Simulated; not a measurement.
Pulling on the Ge3–C2 bond in C2H6GeO3 (SMILES C=[CH][Ge]([OH])([OH])[OH]) (multiplicity 1 held, fragments rigid). Energies count from the point at 1.925 Å.
Geometry at that point (charge 0, multiplicity 1):
```xyz
12

C      2.5334    -0.1396     0.5878
C      1.6582     0.0269    -0.3977
Ge    -0.2409     0.0081    -0.0824
O     -0.4506    -0.1310     1.6809
O     -1.1112     1.4403    -0.7016
O     -1.0809    -1.3179    -0.9122
H      2.2152    -0.3005     1.6108
H      3.6029    -0.1231     0.4064
H      1.9988     0.1849    -1.4153
H     -1.3000    -0.5167     1.9188
H     -0.9626     2.2309    -0.1727
H     -1.8533    -0.9900    -1.3866
```

Restricted levels (R-, RO-) in cc, def2 and unpolarised 6-31G sets keep to the state of the molecule at rest. U- levels take the lowest unrestricted solution at each point, which mixes spins at long bonds. Of the coupled-cluster curves, these end over 12 kcal/mol above U-CCSD(T), on another limit or by the restricted method's failure: R-CCSD/cc-pVDZ. Curves can end on different states.

Cores are frozen in the correlated methods. Filled d and f shells under p-block atoms count as core.

The values were computed with an electronic-structure code (Gaussian orbitals). Values without a source in brackets are computed.

Energies in kJ/mol.

| R (Å) | R-HF/cc-pVDZ | R-MP2/cc-pVDZ | R-CCSD/cc-pVDZ | U-CCSD/cc-pVDZ |
|---|---|---|---|---|
| 1.540 | 269 | 268 | 272 | 272 |
| 1.733 | 48 | 49 | 51 | 51 |
| 1.925 | 0 | 0 | 0 | 0 |
| 2.118 | 30 | 26 | 25 | 25 |
| 2.310 | 93 | 83 | 80 | 80 |
| 2.599 | 206 | 181 | 177 | 181 |
| 2.888 | 314 | 272 | 266 | 275 |
| 3.369 | 466 | 387 | 374 | 362 |
| 3.850 | 581 | 453 | 438 | 385 |
| 4.428 | 681 | 480 | 477 | 392 |
| 5.198 | 765 | 448 | 497 | 395 |

Doubts at one or more of the structures used: a restricted determinant that unrestricted orbitals would lower (R-HF/cc-pVDZ, R-MP2/cc-pVDZ, R-CCSD/cc-pVDZ); other coupled-cluster roots lie near (R-CCSD/cc-pVDZ); a spin-contaminated determinant (U-CCSD/cc-pVDZ); the program's own flag: large difference (U-CCSD/cc-pVDZ).

The program is a code for electronic structure.
